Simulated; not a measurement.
Reactions of C₃H₇NTe (`C[Te]C(C)=N`).

Program: an electronic-structure code. Geometries: PBE0-D4/def2-TZVP. ΔE: electronic, gas phase. CBS: MP2 limit from def2 TZ/QZ plus the TZ coupled-cluster correction, frozen cores. This one scheme is used for every species. Elements past krypton have def2 core potentials. For Ga, Se, Te outer-core shells are correlated without core-valence functions, which leaves a few kJ/mol of doubt a bond. Scalar relativity is left out up to krypton. Each species was taken in one conformer, which may not be the lowest.

```json
{"reaction": "`C[Te]C(C)=N` + `[CH3][Ga]([F])[SH]` → `C[S][Ga]([CH3])[F]` + `C[Te]C=N`", "MP2/CBS(def2) (kJ/mol)": "53", "CCSD(T)/CBS(def2) (kJ/mol)": "50"}
{"reaction": "`C[Te]C(C)=N` + `N#CC[SeH]` → `C[Se]CC#N` + `C[Te]C=N`", "MP2/CBS(def2) (kJ/mol)": "17", "CCSD(T)/CBS(def2) (kJ/mol)": "17"}
{"reaction": "`C[Te]C(C)=N` + `C=CF` → `C[Te]/C=C/F` + `CC=N`", "MP2/CBS(def2) (kJ/mol)": "18", "CCSD(T)/CBS(def2) (kJ/mol)": "15"}
{"reaction": "`C[Te]C(C)=N` + `OBO` → `C[Te]B(O)O` + `CC=N`", "MP2/CBS(def2) (kJ/mol)": "-45", "CCSD(T)/CBS(def2) (kJ/mol)": "-49"}
```

Largest T1 diagnostic: 0.013, for `[CH3][Ga]([F])[SH]`.

Wall times of runs on species here (6 to 12 atoms): PBE0-D4/def2-TZVP relaxation (11 runs), 8 s to 2.2 min each; PBE0-D4/def2-TZVP vibrational analysis (6 runs), 29 s to 2.7 min each. They ran on 2 to 4 threads of various AMD EPYC and Arm Neoverse processors (where recorded). Some hosts were shared, so the times are rough. The program was a development build.
